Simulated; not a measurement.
Reactions of Ge₂H₁₂Si₃ (`[SiH3][GeH2][SiH2][SiH2][GeH3]`).

Gas-phase electronic energies from the program, PBE0-D4/def2-TZVP geometries. CCSD(T)/CBS adds triple-zeta CCSD(T) − MP2 to the extrapolated MP2 energy (def2 sets, frozen cores). This one scheme is used for every species, atoms too. DFT in def2-TZVPP. B3LYP here is the variant with VWN-RPA as its local correlation; programs differ in this. Open shells (•) are unrestricted, without spin–orbit coupling. Spin–orbit coupling would lower the free atoms: a little for Si; clearly for Ge. Bonds to Ge are less sure, by a few kJ/mol each and by 10 to 20 or more in all where they break to atoms, as the def2 sets lack core-valence functions. Scalar relativity is left out up to krypton. One conformer a species, not always the lowest.

| reaction | CCSD(T)/CBS(def2) (eV) |
| --- | --- |
| `[SiH3][GeH2][SiH2][SiH2][GeH3]` + `[SiH3][SiH3]` → `[SiH3][SiH2][SiH2][SiH2][GeH2][SiH3]` + GeH₄ | 0.08 |
| `[SiH3][GeH2][SiH2][SiH2][GeH3]` + HCl → `Cl[SiH2][SiH2][GeH3]` + `[SiH3][GeH3]` | -0.59 |
| `[SiH3][GeH2][SiH2][SiH2][GeH3]` → 2 Ge• + 12 H• + 3 Si• | 49.20 |
| `[SiH3][GeH2][SiH2][SiH2][GeH3]` + `B[SiH2][SiH3]` → `[BH2][GeH2][SiH3]` + `[SiH3][SiH2][SiH2][SiH2][GeH3]` | 0.05 |
| `[SiH3][GeH2][SiH2][SiH2][GeH3]` + H₂ → `[SiH3][SiH2][GeH3]` + `[SiH3][GeH3]` | 0.15 |
| `[SiH3][GeH2][SiH2][SiH2][GeH3]` + CH₃SH → `C[S][GeH2][SiH3]` + `[SiH3][SiH2][GeH3]` | ? |
| `[SiH3][GeH2][SiH2][SiH2][GeH3]` + `C#CO` → `C#C[O][GeH2][SiH3]` + `[SiH3][SiH2][GeH3]` | ? |
| `[SiH3][GeH2][SiH2][SiH2][GeH3]` + H₂ → `[SiH3][GeH3]` + `[SiH3][GeH2][SiH3]` | ? |
| `[SiH3][GeH2][SiH2][SiH2][GeH3]` + `CC[SiH2][SiH3]` → `C[CH2][GeH2][SiH3]` + `[SiH3][SiH2][SiH2][SiH2][GeH3]` | 0.24 |
| `[SiH3][GeH2][SiH2][SiH2][GeH3]` + `[OH][GeH2][SiH3]` → `[SiH3][GeH2][SiH2][GeH2][SiH3]` + `O[SiH2][GeH3]` | -0.83 |

Fill in the missing values. (Best estimate.)

Computed: `[SiH3][GeH2][SiH2][SiH2][GeH3]` + CH₃SH → `C[S][GeH2][SiH3]` + `[SiH3][SiH2][GeH3]`: -0.13 eV; `[SiH3][GeH2][SiH2][SiH2][GeH3]` + `C#CO` → `C#C[O][GeH2][SiH3]` + `[SiH3][SiH2][GeH3]`: -0.04 eV; `[SiH3][GeH2][SiH2][SiH2][GeH3]` + H₂ → `[SiH3][GeH3]` + `[SiH3][GeH2][SiH3]`: 0.00 eV.

Largest T1 diagnostic: 0.014, for `B[SiH2][SiH3]`.

Wall-clock times of runs on species here (2 to 20 atoms): PBE0-D4/def2-TZVPP single point (22 runs), 0.05 to 7 s each on 2 to 4 threads, plus one NVIDIA H100 GPU for 5 of the runs; PBE0-D4/def2-TZVP relaxation (22 runs), 0.15 to 91 s each on 2 to 4 threads, plus one NVIDIA H100 GPU for 5 of the runs; CCSD(T)/def2-TZVPP single point (22 runs), 0.1 s to 5.3 min each on 2 to 4 threads, plus one NVIDIA H100 GPU for 5 of the runs; PBE0-D4/def2-TZVP vibrational analysis (15 runs), 0.15 s to 4 min each on 2 to 4 threads. They ran on various AMD EPYC, Arm Neoverse and Intel Xeon processors (where recorded). Some hosts and some GPUs were shared, and the program was a development build.
